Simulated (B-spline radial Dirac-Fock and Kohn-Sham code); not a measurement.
**The M5-N67N67 Auger spectrum of Lr**

System: neutral lawrencium, [Rn] 5f14 6d2 7p1 (not the ground configuration).

Input of the calculation (task.json; shells as n, l, electrons):

```json
{"items": [{
  "Z": 103,
  "q": 0,
  "cfg": [[1, 0, 2], [2, 0, 2], [2, 1, 6], [3, 0, 2], [3, 1, 6], [3, 2, 10], [4, 0, 2], [4, 1, 6], [4, 2, 10], [4, 3, 14], [5, 0, 2], [5, 1, 6], [5, 2, 10], [5, 3, 14], [6, 0, 2], [6, 1, 6], [6, 2, 2], [7, 1, 1]],
  "A": 266,
  "rrms": 5.9465,
  "do": ["binding", "quiet", "double"]
}]}
```

Launch: `python xray_run.py task.json out`

Method: ΔSCF Dirac-Fock with Breit, self-energy and vacuum polarisation, finite nucleus, configuration average. Computed with a radial B-spline solver. The two-hole levels come from diagonalising the Coulomb interaction among the jj configurations; intensities are independent-particle Coulomb rates. Kinetic energies are from the vacuum level. Correlation and solid-state effects are left out. Open outer shells are spectators and are not coupled to the holes.

```
kinetic energy (eV)  J  leading jj holes (weight)  leading LS term (weight)
             3457.4  0                N6N6 (0.97)                ¹S0 (0.61)
             3471.8  2                N6N6 (0.97)                ¹D2 (0.45)
             3477.6  4                N6N6 (1.00)                ³H4 (0.69)
             3487.7  1                N6N7 (1.00)                ³P1 (1.00)
             3489.8  6                N6N7 (0.98)                ¹I6 (0.94)
             3491.6  2                N6N7 (0.95)                ³P2 (0.58)
             3497.6  3                N6N7 (1.00)                ³F3 (1.00)
             3498.1  4                N6N7 (1.00)                ¹G4 (0.37)
             3500.3  5                N6N7 (1.00)                ³H5 (1.00)
             3501.8  0                N7N7 (0.97)                ³P0 (0.61)
             3512.6  2                N7N7 (0.98)                ¹D2 (0.53)
             3519.2  4                N7N7 (1.00)                ³F4 (0.60)
             3520.9  6                N7N7 (0.98)                ³H6 (0.94)
```

The intensity is shared as follows: 3489.8 eV 41.9 %, 3520.9 eV 22.5 %, 3500.3 eV 9.3 %, 3519.2 eV 9.2 %, 3498.1 eV 6.6 %, 3512.6 eV 3.5 %, 3497.6 eV 2.8 %, 3491.6 eV 1.5 %, 3471.8 eV 1.0 %, 3477.6 eV 0.7 %, 3501.8 eV 0.5 %, 3487.7 eV 0.3 %, 3457.4 eV 0.2 %.

The strongest line, by its leading LS label ¹I6, lies at 3489.8 eV. The mean weight of the leading component is 0.98 in jj and 0.72 in LS coupling, so jj labels describe these levels better.
